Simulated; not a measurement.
Values are calculated unless marked as measured or tabulated.
Es27+, 72 electrons, occupied as [Xe] 4f14 5d4. Code: a radial shooting solver on a logarithmic mesh with Libxc functionals. Model: scalar-relativistic Kohn-Sham, r2SCAN, spin-polarised, spherical densities, finite nucleus; open shells are filled with parallel spins first (spin-orbit coupling, left out, can overturn this in heavy ions); meta-GGA in the generalised Kohn-Sham scheme; Fermi nuclear charge, rms radius 5.85 fm (estimated from 0.836 A^(1/3) + 0.57 fm).

X-ray form factor f0, the Fourier transform of the density (f0(0) = 72):

| sin(theta)/lambda (1/angstrom) | f0 (electrons) |
|---|---|
| 0.05 | 71.834 |
| 0.1 | 71.341 |
| 0.15 | 70.534 |
| 0.2 | 69.434 |
| 0.25 | 68.069 |
| 0.3 | 66.474 |
| 0.4 | 62.744 |
| 0.5 | 58.560 |
| 0.6 | 54.220 |
| 0.8 | 45.972 |
| 1 | 39.046 |
| 1.25 | 32.319 |
| 1.5 | 27.137 |
| 2 | 19.761 |

Timing: the run behind this needed 0.22 s on one thread (processor not recorded).
